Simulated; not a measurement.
Values are calculated unless marked as measured or tabulated.
Q: These are the eigenvalues of the occupied orbitals of an atom or ion with whole-number occupations (hartree). Level of theory: Dirac Kohn-Sham, PBEsol, spin-unpolarised, spherical densities, point nucleus (a radial shooting solver on a logarithmic mesh with Libxc functionals).

| orbital | eigenvalue |
|---|---|
| 1s1/2 | -6912.652 |
| 2s1/2 | -1398.368 |
| 2p1/2 | -1353.645 |
| 2p3/2 | -973.2633 |
| 3s1/2 | -373.0754 |
| 3p1/2 | -353.3529 |
| 3p3/2 | -261.5349 |
| 3d3/2 | -233.8873 |
| 3d5/2 | -218.1180 |
| 4s1/2 | -105.6911 |
| 4p1/2 | -96.47389 |
| 4p3/2 | -70.42030 |
| 4d3/2 | -57.02499 |
| 4d5/2 | -52.80516 |
| 4f5/2 | -35.20861 |
| 4f7/2 | -33.97236 |
| 5s1/2 | -26.95013 |
| 5p1/2 | -22.94064 |
| 5p3/2 | -15.53656 |
| 5d3/2 | -9.96857 |
| 5d5/2 | -8.92278 |
| 6s1/2 | -4.64409 |
| 6p1/2 | -3.24922 |
| 5f5/2 | -2.40106 |
| 5f7/2 | -2.18719 |
| 6p3/2 | -1.76851 |
| 7s1/2 | -0.31596 |
| 6d3/2 | -0.30039 |
| 6d5/2 | -0.20015 |

Which element is it, and in what charge state? The configuration may be excited. Open shells, if any, fill j = l - 1/2 first.

A: Z = 111, roentgenium, charge 0: Rg in [Rn] 5f14 6d10 7s1. The list shows which subshells hold electrons but not how many an open one holds; the 1s level, -6912.7 hartree, gives Z - s = 117.6 by -(Z - s)^2/2, which with screening and relativity narrows Z to a few neighbours, and the depths of the outer levels then fix element, charge and occupations together.

Timing: the calculation behind this took 0.26 s of wall time on one thread (processor not recorded).
